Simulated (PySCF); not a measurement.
# Distorted geometries of [CmO2]−

[CmO2]− (octet). PySCF 2.14.0, UKS PBE0, Cm Stuttgart RSC 1997 with ECP60, O def2-SVP; non-relativistic Hamiltonian with scalar-relativistic core potentials where named; density fitting; no spin-orbit coupling. Relaxed geometry:

```xyz
3

Cm    0.0000    0.0000    0.0000
O     0.0000    0.0000    1.8667
O     0.0000    0.0000   -1.8667
```

Question: Order these distorted geometries by energy above the relaxed one, lowest first.
A.
```xyz
3

Cm    0.0249   -0.0419    0.0181
O     0.0022    0.0097    1.8596
O    -0.0272    0.0322   -1.8777
```
B.
```xyz
3

Cm    0.0470    0.0018   -0.0128
O    -0.0313    0.0364    1.8147
O    -0.0157   -0.0383   -1.8019
```
C.
```xyz
3

Cm   -0.1052   -0.1521   -0.0938
O     0.1039    0.2556    1.9109
O     0.0014   -0.1035   -1.8172
```

Answer: A (0.02 eV), B (0.11 eV), C (0.73 eV).

Question: Which forces (eV/Å) act in the one that lies 0.02 eV up?

Answer: 
```
Cm  -0.06  0.09 -1.49
O    0.02 -0.02  0.73
O    0.04 -0.07  0.77
```
Forces carry noise of the integration grid, about 0.01 to 0.03 eV/Å.

Open shells may have lower solutions than the one found.

Run times: 4 timed runs behind this (inputs of 3 atoms) took 4.2 to 11 s of wall time each, on 4 threads of AMD EPYC 7R43 (Zen 3). The hosts were shared, so the times are rough.
